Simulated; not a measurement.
Results of a calculation; reference values are marked as such.
Q: The table gives one normalised radial function P(r) = r R(r) (large component) of Bk4+ in [Hg] 5f7 6p5 6f1 (r in bohr). Level of theory: Dirac Kohn-Sham, OLYP, spin-unpolarised, spherical densities, point nucleus; open shells fill j = l - 1/2 first (a radial shooting solver on a logarithmic mesh with Libxc functionals).

| r | P |
|---|---|
| 0.002568 | 0.0376 |
| 0.003508 | 0.0507 |
| 0.004831 | 0.0693 |
| 0.006653 | 0.0942 |
| 0.009163 | 0.1257 |
| 0.01262 | 0.1612 |
| 0.01738 | 0.1914 |
| 0.02393 | 0.1972 |
| 0.03295 | 0.1496 |
| 0.04538 | 0.0257 |
| 0.0625 | -0.1522 |
| 0.08538 | -0.2712 |
| 0.1176 | -0.1767 |
| 0.1619 | 0.1517 |
| 0.223 | 0.3818 |
| 0.3071 | 0.1114 |
| 0.4229 | -0.4363 |
| 0.5824 | -0.4640 |
| 0.802 | 0.2527 |
| 1.104 | 0.9300 |
| 1.521 | 0.9297 |
| 2.095 | 0.4835 |
| 2.862 | 0.1392 |
| 3.941 | 0.0183 |
| 5.427 | 0.0009 |
| 7.474 | 0.0000 |
| 10.29 | 0.0000 |

Which n and l does it have? It may be an empty orbital.

A: n = 6, l = 1: the number of nodes gives n - l - 1 = 4, the rise at small r points to l (for j = l - 1/2 the large component starts as r^gamma with gamma = sqrt(l^2 - (Z/c)^2) = 0.71 and the r^(l+1) term takes over further out; the orbital of l - 1 with the same j starts with the same power, but with a larger coefficient, and does not steepen), and the extent must fit the shell. The curve is that of 6p1/2; the two j differ most near the nucleus, where j = l - 1/2 has the larger amplitude, and in heavy atoms j = l - 1/2 is also the more compact. 6p1/2: eigenvalue -80.781 eV, 4 radial nodes at r = 0.0477, 0.142, 0.328, 0.730 bohr, <r> = 1.41 bohr, 90 % of the charge inside 2.00 bohr.

Timing: the run behind this took 0.25 s on one thread (processor not recorded).
